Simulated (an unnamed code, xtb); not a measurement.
**C4H4Cl2F2: 7 structures ranked**

7 gas-phase structures of C4H4Cl2F2, from a drawn sample of its isomers (lower ones may exist). Each was relaxed with GFN2-xTB; where two conformers were screened, the lower at r2SCAN-D4/def2-SVP//GFN2-xTB is listed:

A. `C=C(C(F)F)C(Cl)Cl`, a singlet
B. `F/C=C(/CF)C(Cl)Cl`, a singlet
C. `FC/C(Cl)=C(/Cl)CF`, a singlet
D. `C/C=C(/F)C(F)(Cl)Cl`, a singlet
E. `F/C=C(\F)CC(Cl)Cl`, a singlet
F. `FC[C@H](Cl)/C=C(\F)Cl`, a singlet
G. `FC(F)(Cl)C/C=C\Cl`, a singlet

Question: Make a reasoned guess at their ranking by r2SCAN-D4/def2-SVP//GFN2-xTB single-point energy.

Answer: Calculated order at r2SCAN-D4/def2-SVP//GFN2-xTB: G (0.0), A (42.6), F (59.0), D (59.4), B (69.9), E (70.8), C (85.9) kJ/mol. Less than 1 kcal/mol parts F and D; B and E, so the order within those pairs means little.

Energies above the lowest of each column, in kJ/mol; the last columns are at r2SCAN-D4/def2-SVP geometries and were run for some of them only (a dash: not run or not comparable):

| structure | GFN2-xTB | HF/STO-3G | r2SCAN-D4/def2-SVP//GFN2-xTB | r2SCAN-D4/def2-SVP | CCSD(T)/def2-SVP + ΔMP2/def2-TZVPP |
| --- | --- | --- | --- | --- | --- |
| G | 0.0 | 0.0 | 0.0 | 0.0 | 0.0 |
| A | 28.4 | 53.9 | 42.6 | 40.8 | 25.9 |
| F | 18.2 | 37.5 | 59.0 | 59.6 | – |
| D | 33.0 | 40.2 | 59.4 | 58.6 | 65.2 |
| B | 20.9 | 53.1 | 69.9 | 70.2 | – |
| E | 32.9 | 40.1 | 70.8 | 70.5 | – |
| C | 6.3 | 81.1 | 85.9 | – | – |

Every level run on G puts it lowest or level with the lowest. Flexible structures stand in one conformer each, not always the lowest. D keeps a small imaginary mode. Frequencies (GFN2-xTB) were run for A, D, G alone. ΔMP2 is the change of the MP2 energy from the smaller to the larger basis.

Over these structures GFN2-xTB departs from r2SCAN-D4/def2-SVP//GFN2-xTB by 18.8 kJ/mol on average once a common shift is removed. The r2SCAN-D4/def2-SVP//GFN2-xTB energy: about 1.6 s on a shared host (unnamed code, xtb 6.7.1).

Hardware for the timed runs behind this: 4 threads of Arm Neoverse V2. The machines were shared with other jobs. The unnamed code was a development build.
